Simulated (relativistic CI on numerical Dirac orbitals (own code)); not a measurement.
# Forbidden lines of Th³⁶⁺

These numbers are calculated, not measured: Dirac-Coulomb-Breit CI, KLI orbitals optimised for each configuration, a model potential for QED, unscaled Slater integrals (own radial code, finite nucleus).

Configuration list (outside the closed core [Ar] 3d10 4p6): 4s2.4d10.4f8, 4s2.4d9.4f9, 4s2.4d10.4f7.5s, 4s2.4d8.4f10, 4s2.4d10.4f6.5s2, 4s.4d10.4f9, 4s2.4d10.4f7.6s, 4d10.4f10, 4s2.4d10.4f7.7s, 4s.4d10.4f7.5s2. Levels of other configurations are missing.

```tsv
λ vac (nm)	Lower	Upper	Type	A (s⁻¹)	gf	Branching (%)
64.350	4s2.4d10.4f8 7F_6 [1]	4s2.4d10.4f8 3H_6 [22]	M1	2.42e+03	1.95e-06	10.8
69.479	4s2.4d10.4f8 5D_4 [2]	4s2.4d10.4f8 5D_3 [24]	M1	1.95e+03	9.86e-07	37.1
73.789	4s2.4d10.4f8 7F_6 [1]	4s2.4d10.4f8 5G_5 [19]	M1	7.99e+03	7.17e-06	58.5
77.463	4s2.4d10.4f8 5D_2 [3]	4s2.4d10.4f8 3P_2 [31]	M1	7.41e+03	3.33e-06	64.0
82.689	4s2.4d10.4f8 5D_4 [2]	4s2.4d10.4f8 5G_5 [19]	M1	5.09e+03	5.74e-06	37.2
83.207	4s2.4d10.4f8 7F_6 [1]	4s2.4d10.4f8 5H_5 [12]	M1	8.01e+03	9.15e-06	73.1
85.182	4s2.4d10.4f8 5D_2 [3]	4s2.4d10.4f8 5P_2 [26]	M1	3.03e+03	1.65e-06	69.3
88.033	4s2.4d10.4f8 5D_2 [3]	4s2.4d10.4f8 5D_3 [24]	M1	2.54e+03	2.07e-06	48.4
88.573	4s2.4d10.4f8 5D_4 [2]	4s2.4d10.4f8 5G_3 [14]	M1	4.27e+03	3.52e-06	52.4
91.539	4s2.4d10.4f8 7F_6 [1]	4s2.4d10.4f8 3I_7 [11]	M1	3.96e+03	7.46e-06	86.6
92.704	4s2.4d10.4f8 7F_5 [4]	4s2.4d10.4f8 3H_5 [27]	M1	1.12e+04	1.59e-05	58.2
93.532	4s2.4d10.4f8 5D_0 [6]	4s2.4d10.4f8 5F_1 [33]	M1	8.47e+03	3.33e-06	50.4
98.562	4s2.4d10.4f8 7F_6 [7]	4s2.4d10.4f8 5H_7 [32]	M1	1.69e+03	3.69e-06	15.1
104.21	4s2.4d10.4f8 7F_6 [7]	4s2.4d10.4f8 5G_6 [29]	M1	2.73e+03	5.79e-06	59.2
110.51	4s2.4d10.4f8 5D_2 [3]	4s2.4d10.4f8 7F_2 [18]	M1	3.70e+03	3.38e-06	28.5
114.49	4s2.4d10.4f8 7F_6 [7]	4s2.4d10.4f8 3H_5 [27]	M1	5.61e+03	1.21e-05	29.2
120.03	4s2.4d10.4f8 5D_4 [2]	4s2.4d10.4f8 3H_4 [9]	M1	1.15e+04	2.24e-05	95.7
124.36	4s2.4d10.4f8 7F_6 [7]	4s2.4d10.4f8 3H_6 [22]	M1	1.87e+04	5.62e-05	83.2
130.80	4s2.4d10.4f8 7F_1 [8]	4s2.4d10.4f8 7F_0 [25]	M1	3.04e+04	7.80e-06	100.0
133.35	4s2.4d10.4f8 7F_6 [1]	4s2.4d10.4f8 7F_6 [7]	M1	1.26e+04	4.36e-05	99.7
133.96	4s2.4d10.4f8 7F_5 [4]	4s2.4d10.4f8 7F_4 [16]	M1	2.03e+04	4.92e-05	82.6
135.09	4s2.4d10.4f8 7F_3 [5]	4s2.4d10.4f8 5G_2 [20]	M1	1.43e+04	1.95e-05	83.7
146.29	4s2.4d10.4f8 7F_3 [5]	4s2.4d10.4f8 7F_2 [18]	M1	6.12e+03	9.81e-06	47.1
148.80	4s2.4d10.4f8 3I_7 [11]	4s2.4d10.4f8 5H_7 [32]	M1	6.02e+03	3.00e-05	53.6
152.16	4s2.4d10.4f8 7F_5 [4]	4s2.4d10.4f8 5H_5 [12]	M1	1.86e+03	7.09e-06	16.9
161.13	4s2.4d10.4f8 7F_3 [5]	4s2.4d10.4f8 7F_4 [16]	M1	3.69e+03	1.29e-05	15.0
168.96	4s2.4d10.4f8 7F_6 [7]	4s2.4d10.4f8 3H_6 [17]	M1	2.02e+03	1.13e-05	97.9
183.62	4s2.4d10.4f8 7F_6 [1]	4s2.4d10.4f8 7F_5 [4]	M1	5.36e+03	2.98e-05	81.9
184.23	4s2.4d10.4f8 3K_8 [13]	4s2.4d10.4f8 5H_7 [32]	M1	2.26e+03	1.73e-05	20.2
190.61	4s2.4d10.4f8 5D_4 [2]	4s2.4d10.4f8 7F_3 [5]	M1	6.95e+03	2.65e-05	94.8
```

Terms are leading LS components. Brackets give the number of a level in order of energy, since labels repeat. The list gives strong lines, with weight on those to low levels, among the lowest 400 of 9810 levels, so that lines to higher ones, which can be the strongest, are missing. Levels whose partners in the same complex of configurations lie outside the list can be far off, and so can their lines. Rates are taken at the computed energies, electric ones in the length gauge.

At this charge energies of transitions that change n are usually good to better than 1 %, and those within a shell (Δn = 0) to a few per cent. Terms inside the open d or f shell come out 10 to 20 % too wide with unscaled integrals.

LS names give the leading component of a level, which can be under half, so a name can repeat, a term be missing and a line seem to break the LS rules.

Run time: the calculation behind this needed 29 s (wall time) on one thread (processor not recorded).
